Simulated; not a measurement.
Reactions of CH7AlSeSi, SMILES `[AlH2][CH2][SiH2][SeH]`.

Calculated with an electronic-structure code (gas phase, PBE0-D4/def2-TZVP geometries, no zero-point term in ΔE). CCSD(T)/CBS adds triple-zeta CCSD(T) − MP2 to the extrapolated MP2 energy (def2 sets, frozen cores). This one scheme is used for every species. Functionals use def2-TZVPP. For Ge, Se outer-core shells are correlated without core-valence functions, which leaves a few kJ/mol of doubt a bond. Scalar relativity is left out up to krypton. One conformer a species, not always the lowest. Close contacts that the SMILES don't draw, and that count in the energies: Se···Al 2.70 Å in `[AlH2][CH2][SiH2][SeH]`; Al···F 2.03 Å in `N[SiH](F)[CH2][AlH2]`.

| reaction | PBE0-D4 (eV) | r2SCAN-D4 (eV) |
| --- | --- | --- |
| `[AlH2][CH2][SiH2][SeH]` + `CBCl` → `[AlH2][CH2][SiH3]` + `CB(Cl)[SeH]` | 0.36 | 0.32 |
| `[AlH2][CH2][SiH2][SeH]` + `FC[SiH3]` → `[SiH3]C[SeH]` + `F[SiH2][CH2][AlH2]` | -0.89 | -0.97 |
| `[AlH2][CH2][SiH2][SeH]` + `[CH3][AlH][GeH2][CH3]` → `[CH3][AlH][SiH2][SeH]` + `[CH3][GeH2][CH2][AlH2]` | 0.74 | 0.76 |
| `[AlH2][CH2][SiH2][SeH]` + `N=C[SiH3]` → `N=C([SiH3])[SeH]` + `[AlH2][CH2][SiH3]` | 1.23 | 1.16 |
| `[AlH2][CH2][SiH2][SeH]` + `CC(C)CS` → `CC(C)[CH2][AlH2]` + `SC[SiH2][SeH]` | 0.84 | 0.86 |
| `[AlH2][CH2][SiH2][SeH]` + `C[SiH2]BN` → `NB[SiH2][SeH]` + `C[SiH2][CH2][AlH2]` | 0.39 | 0.37 |
| `[AlH2][CH2][SiH2][SeH]` + `N[SiH](F)P` → `P[SiH2][SeH]` + `N[SiH](F)[CH2][AlH2]` | 0.10 | 0.06 |
| `[AlH2][CH2][SiH2][SeH]` + BH₃ → `B[SeH]` + `[AlH2][CH2][SiH3]` | 0.06 | 0.01 |
| `[AlH2][CH2][SiH2][SeH]` + H₂S → `S[SiH2][SeH]` + `[CH3][AlH2]` | -0.03 | -0.04 |
| `[AlH2][CH2][SiH2][SeH]` + `NBO` → `N[SiH2][SeH]` + `OB[CH2][AlH2]` | 0.96 | 0.92 |

Give the CCSD(T)/CBS values in the same order. (Estimate.)

Computed: 0.30, -1.12, 0.72, 1.22, 0.79, 0.34, 0.06, 0.03, -0.05, 0.88 eV.

Largest T1 diagnostic: 0.013, for `B[SeH]`.

Wall times of runs on species here (3 to 16 atoms): PBE0-D4/def2-TZVPP single point (29 runs), 0.25 to 17 s each on 2 to 4 threads, plus one NVIDIA H100 GPU for one of the runs; PBE0-D4/def2-TZVP vibrational analysis (22 runs), 2.9 s to 8.3 min each on 2 to 4 threads. They ran on various AMD EPYC, Arm Neoverse and Intel Xeon processors (where recorded). Some hosts and some GPUs were shared with other jobs. The program was a development build.
